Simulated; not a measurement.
Stretching the Sn1–H2 bond in H2Sn (SMILES [SnH2]) (multiplicity 1 held, fragments rigid). Energies count from the point at 1.780 Å.
Geometry at that point (charge 0, multiplicity 1):
```xyz
3

Sn     0.0066    -0.0006     0.0477
H     -0.1750    -1.2509    -1.2068
H     -0.1544     1.2789    -1.1799
```

Restricted levels (R-, RO-) in cc, def2 and unpolarised 6-31G sets keep to the state of the molecule at rest. Unrestricted levels (U-) break spin symmetry where that is lower. Full CI gives the lowest state of the spin. Levels need not reach the same state.

Frozen-core correlation. Filled d and f shells under p-block atoms count as core.

Run with an electronic-structure code (Gaussian basis) for Hartree–Fock, density functionals and correlated methods.  In def2 rows elements past Kr take small-core potentials, without spin–orbit coupling.

The comparison value is 257.7 kJ/mol (FCI/def2-SVP). Full CI is exact for the correlated electrons in its own basis alone.

Question: Order these levels by the size of their error in the energy at R = 5.697 Å, against full CI in the same basis, smallest first: U-SCS-MP2/def2-SVP, R-CCSDT/def2-SVP, U-MP2/def2-SVP, R-HF/def2-SVP, U-HF/def2-SVP. Give each level's value less the comparison value.

Answer: R-CCSDT/def2-SVP (0.4 kJ/mol), U-SCS-MP2/def2-SVP (-12.6 kJ/mol), U-MP2/def2-SVP (-20.8 kJ/mol), U-HF/def2-SVP (-70.4 kJ/mol), R-HF/def2-SVP (315.6 kJ/mol)

Doubts at one or more of the structures used: a spin-contaminated determinant (U-SCS-MP2/def2-SVP, U-MP2/def2-SVP, U-HF/def2-SVP); a restricted determinant that unrestricted orbitals would lower (R-CCSDT/def2-SVP, R-HF/def2-SVP); other coupled-cluster roots lie near (R-CCSDT/def2-SVP); T1 above 0.05 (R-CCSDT/def2-SVP).

The program is a quantum-chemistry and plane-wave code.
